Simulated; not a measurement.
Species: Am III. Configuration: [Rn] 5f7. All-electron calculation, Dirac Kohn-Sham, XLYP, spin-unpolarised, spherical densities, point nucleus; open shells fill j = l - 1/2 first. Program: a radial shooting solver on a logarithmic mesh with Libxc functionals.

Normalised radial functions P(r) = r R(r) (large component), r in bohr:

| r | 5d3/2 | 6p3/2 |
|---|---|---|
| 0.001993 | 0.0004 | 0.0046 |
| 0.00232 | 0.0006 | 0.0060 |
| 0.00268 | 0.0008 | 0.0077 |
| 0.003119 | 0.0011 | 0.0101 |
| 0.003603 | 0.0015 | 0.0129 |
| 0.004161 | 0.0021 | 0.0164 |
| 0.004844 | 0.0030 | 0.0211 |
| 0.005594 | 0.0041 | 0.0266 |
| 0.006512 | 0.0059 | 0.0338 |
| 0.007521 | 0.0083 | 0.0421 |
| 0.008755 | 0.0118 | 0.0526 |
| 0.01011 | 0.0165 | 0.0643 |
| 0.01177 | 0.0234 | 0.0785 |
| 0.01359 | 0.0325 | 0.0935 |
| 0.01583 | 0.0457 | 0.1104 |
| 0.01828 | 0.0626 | 0.1265 |
| 0.02128 | 0.0864 | 0.1423 |
| 0.02457 | 0.1159 | 0.1539 |
| 0.02838 | 0.1533 | 0.1599 |
| 0.03304 | 0.2022 | 0.1569 |
| 0.03816 | 0.2574 | 0.1419 |
| 0.04442 | 0.3232 | 0.1105 |
| 0.0513 | 0.3887 | 0.0647 |
| 0.05972 | 0.4534 | 0.0009 |
| 0.06897 | 0.4999 | -0.0688 |
| 0.08029 | 0.5179 | -0.1417 |
| 0.09273 | 0.4897 | -0.1957 |
| 0.108 | 0.3969 | -0.2195 |
| 0.1247 | 0.2421 | -0.1965 |
| 0.144 | 0.0279 | -0.1233 |
| 0.1676 | -0.2374 | -0.0002 |
| 0.1936 | -0.4824 | 0.1351 |
| 0.2254 | -0.6733 | 0.2561 |
| 0.2603 | -0.7321 | 0.3074 |
| 0.303 | -0.6228 | 0.2621 |
| 0.3499 | -0.3525 | 0.1225 |
| 0.4073 | 0.0666 | -0.0919 |
| 0.4704 | 0.5133 | -0.2965 |
| 0.5477 | 0.9357 | -0.4363 |
| 0.6325 | 1.2052 | -0.4401 |
| 0.7363 | 1.3018 | -0.2896 |
| 0.8504 | 1.2204 | -0.0307 |
| 0.9821 | 1.0188 | 0.2784 |
| 1.143 | 0.7485 | 0.5798 |
| 1.32 | 0.5010 | 0.7815 |
| 1.537 | 0.2913 | 0.8731 |
| 1.775 | 0.1547 | 0.8469 |
| 2.067 | 0.0692 | 0.7290 |
| 2.387 | 0.0280 | 0.5710 |
| 2.779 | 0.0091 | 0.3966 |
| 3.209 | 0.0026 | 0.2529 |
| 3.736 | 0.0006 | 0.1396 |
| 4.314 | 0.0001 | 0.0698 |
| 5.022 | 0.0000 | 0.0284 |
| 5.8 | 0.0000 | 0.0101 |

5d3/2: eigenvalue -129.48 eV, 2 radial nodes at r = 0.146, 0.398 bohr, <r> = 0.810 bohr, 90 % of the charge inside 1.18 bohr. 6p3/2: eigenvalue -33.627 eV, 4 radial nodes at r = 0.0598, 0.168, 0.383, 0.863 bohr, <r> = 1.81 bohr, 90 % of the charge inside 2.63 bohr.

Run time: the calculation behind this took 0.38 s of wall time on one thread (processor not recorded).
